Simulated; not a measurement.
Geometry (Å), basis def2-QZVPP:
```xyz
3

Hf    -0.13077     0.10673    -0.13064
O      1.65195    -0.28359    -0.31594
O     -0.47505    -0.67697     1.49172
```

Output of a run of the program:

```
WARN dft: RAYON_NUM_THREADS=1 ignored (pool sized by the plan → 1); use --threads N
Functional definition: PBE0
integrals: 0.07 GiB planned
825 factors; their error is unknown
mean field: 0.98 GiB planned
mean field evaluation 1: about -5386.2094 eV, gradient 5.3e1 eV
mean field evaluation 2: about -5174.3627 eV, gradient 2.1e2 eV
mean field evaluation 4: about -5396.9320 eV, gradient 5.2e0 eV
mean field evaluation 8: about -5397.0654 eV, gradient 5.8e-2 eV
mean field evaluation 16: about -5397.0790 eV, gradient 2.2e-3 eV
mean field evaluation 32: about -5396.1136 eV, gradient 7.4e0 eV
mean field -5397.07903029 eV, -198.3389960917 hartree, gradient 3.1e-5 eV, S^2 2.033705; 5 other end points of the search recorded, 0 dependent functions left out
reference -5397.07906671 eV, -198.3389974301 hartree; 15, 13 occupied and 180, 182 virtual orbitals, 825 factors
Total energy: -5397.07906671 eV, -198.3389974301 hartree
```

Write an input that produces this run.

The run is the triplet of the HfO2 molecule, an excited spin state (the ground state is a closed-shell singlet). Several inputs could match; the one computed here: 
```yaml
crystal:
  periodic: [false, false, false]
  atoms:
    - {symbol: Hf, position_ang: [-0.13076756, 0.10672836, -0.13064297]}
    - {symbol: O, position_ang: [1.65195379, -0.28358828, -0.31593594]}
    - {symbol: O, position_ang: [-0.47504576, -0.67696694, 1.49172264]}
basis:
  gaussian:
    orbitals: def2-QZVPP.json
hamiltonian:
  xc: {name: PBE0}
magnetization: {spin_polarized: true, initial_magnetization: 2}
``` A basis named .json is the Basis Set Exchange file of that set.

Keys are those of the program.
